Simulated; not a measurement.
A nudged elastic band was laid between two geometries of C₄H₁₀OSi (16 atoms, charge 0, multiplicity 1).

The calculation used RKS r2SCANh-D4/STO-3G.

| Property | Result |
| --- | --- |
| movable images | 7 |
| climbing image | yes |
| spring | 5.0 eV/Å² |
| optimiser | quadratic models (default) |
| start path | through a guess of the saddle point |
| force threshold | 0.05 eV/Å |
| iteration limit | 40 |
| end points | relaxed |

Image 0:

```xyz
16
Properties=species:S:1:pos:R:3
C -1.292 -0.925 -1.005
C -0.001 -0.632 -0.251
C 0.508 -1.527 0.617
O 1.694 -1.248 1.335
C 0.684 0.707 -0.498
Si -0.100 2.128 0.461
H -1.687 -1.912 -0.739
H -1.123 -0.902 -2.092
H -2.062 -0.172 -0.781
H 0.017 -2.494 0.802
H 1.862 -2.118 1.836
H 1.738 0.619 -0.205
H 0.657 0.938 -1.572
H -1.485 2.280 0.089
H -0.025 1.873 1.877
H 0.591 3.361 0.170
```

Image 8:

```xyz
16
Properties=species:S:1:pos:R:3
C -1.232 -0.941 -0.681
C -0.115 -0.722 0.383
C 0.703 -2.080 0.442
O 1.973 -1.708 0.095
C 0.693 0.585 0.131
Si -0.326 2.162 0.227
H -1.738 -1.898 -0.505
H -0.803 -0.955 -1.691
H -1.977 -0.138 -0.635
H -0.617 -0.658 1.367
H 2.514 -2.576 0.118
H 1.502 0.637 0.871
H 1.178 0.516 -0.850
H -1.168 2.309 -0.934
H -1.160 2.139 1.403
H 0.549 3.306 0.301
```

(1) Which bonds break or form, and what moves?

(2) What energy profile does the band end with?

(3) What is the geometry of the highest image?

Results:

(1) Bonds broken: C3–H10. Bonds formed: C2–H10.

(2) The forces met the threshold. The highest image is number 4 of 0 to 8, 338.1 kJ/mol above the first end and 154.3 kJ/mol above the last; the last end lies 183.7 kJ/mol above the first. Neighbouring images differ by up to 1.5 eV, so the band resolves the path poorly. A vibrational analysis at the climbing image gives one clearly imaginary mode, 1646i cm⁻¹: a first-order saddle point. The orbitals stay closed-shell, which can raise the energy where a bond breaks towards radicals; this wasn't checked here. Limits of this set-up: minimal basis.

```tsv
image	path coordinate (Å)	energy (kJ/mol)	C3–H10 (Å)	C2–H10 (Å)
0	0.00	0.0	1.10	2.14
1	0.51	4.9	1.10	2.13
2	1.01	51.0	1.09	2.05
3	1.52	192.5	1.11	1.78
4	2.03	338.1	1.32	1.39
5	2.90	194.6	2.08	1.11
6	3.76	187.3	2.12	1.11
7	4.63	184.7	2.14	1.11
8	5.50	183.7	2.15	1.11
```

(3) 
```xyz
16
Properties=species:S:1:pos:R:3
C -1.265 -0.970 -0.973
C 0.013 -0.708 -0.164
C 0.627 -1.866 0.488
O 1.860 -1.450 1.033
C 0.694 0.652 -0.374
Si -0.194 2.097 0.440
H -1.686 -1.946 -0.704
H -1.021 -0.979 -2.044
H -2.020 -0.189 -0.809
H -0.387 -1.233 1.055
H 2.145 -2.264 1.572
H 1.715 0.573 0.021
H 0.770 0.835 -1.455
H -1.521 2.244 -0.106
H -0.296 1.866 1.859
H 0.545 3.313 0.206
```

Time of the run: 7.6 min on 1 thread of Intel(R) Xeon(R) Platinum 8488C (Sapphire Rapids), on a shared host, peak memory 0.17 GiB.
